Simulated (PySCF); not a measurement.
C2H6F2OSi, SMILES COC(F)(F)[SiH3]. Atoms are numbered in the order given.

```xyz
12

C      2.2846    -0.2547     0.2988
O      1.0660    -0.3480    -0.4469
C     -0.0605     0.0771     0.1708
F      0.0656     1.3929     0.5600
F     -0.2597    -0.6126     1.3470
Si    -1.5779    -0.1360    -0.9995
H      2.2313    -0.8678     1.2110
H      3.0754    -0.6357    -0.3584
H      2.4971     0.7906     0.5692
H     -2.7832     0.3454    -0.2743
H     -1.7114    -1.5774    -1.3364
H     -1.3445     0.6758    -2.2224
```
Charge 0, spin multiplicity 1.

Coordinates come from a B3LYP-D3(BJ)/def2-SVP optimisation. The structure was generated by enumeration, and PubChem lists no compound with its InChIKey, so it may never have been made. Other conformers were not sampled.

Method: r2SCAN/def2-TZVP run with PySCF.

ESP charges are fitted to the potential on shells at 1.4 to 2.0 van der Waals radii. Atomic charges (e):

```json
[
 {"atom": "C1", "ESP fit": "-0.36", "meta-Löwdin": "-0.14", "IAO": "-0.23", "Löwdin": "…"},
 {"atom": "O2", "ESP fit": "-0.17", "meta-Löwdin": "-0.36", "IAO": "-0.37", "Löwdin": "0.20"},
 {"atom": "C3", "ESP fit": "0.30", "meta-Löwdin": "0.50", "IAO": "0.47", "Löwdin": "…"},
 {"atom": "F4", "ESP fit": "-0.17", "meta-Löwdin": "-0.31", "IAO": "-0.32", "Löwdin": "0.13"},
 {"atom": "F5", "ESP fit": "-0.17", "meta-Löwdin": "-0.31", "IAO": "-0.32", "Löwdin": "0.13"},
 {"atom": "Si6", "ESP fit": "0.10", "meta-Löwdin": "0.47", "IAO": "0.62", "Löwdin": "0.35"},
 {"atom": "H7", "ESP fit": "0.16", "meta-Löwdin": "0.12", "IAO": "0.15", "Löwdin": "0.11"},
 {"atom": "H8", "ESP fit": "0.17", "meta-Löwdin": "0.14", "IAO": "0.17", "Löwdin": "0.12"},
 {"atom": "H9", "ESP fit": "0.16", "meta-Löwdin": "0.12", "IAO": "0.15", "Löwdin": "0.11"},
 {"atom": "H10", "ESP fit": "-0.01", "meta-Löwdin": "-0.08", "IAO": "-0.11", "Löwdin": "…"},
 {"atom": "H11", "ESP fit": "-0.01", "meta-Löwdin": "-0.08", "IAO": "-0.11", "Löwdin": "…"},
 {"atom": "H12", "ESP fit": "-0.01", "meta-Löwdin": "-0.08", "IAO": "-0.11", "Löwdin": "…"}
]
```

Problem. What belongs in the gaps? (An estimate is asked for; the answer gives what the named calculation found.)

Solution. 
- C1, Löwdin: -0.32
- C3, Löwdin: -0.74
- H10, Löwdin: -0.03
- H11, Löwdin: -0.03
- H12, Löwdin: -0.03

Computed Mayer and Wiberg (Löwdin basis) orders of the bonds:
```
bond     Mayer  Wiberg
-------  -----  ------
C1–O2     0.90    1.41
O2–C3     1.14    1.67
C3–F4     1.01    1.66
C3–F5     1.01    1.66
C3–Si6    0.93    1.02
C1–H7     0.97    0.94
C1–H8     0.97    0.94
C1–H9     0.97    0.94
Si6–H10   0.94    0.95
Si6–H11   0.94    0.95
Si6–H12   0.94    0.95
```
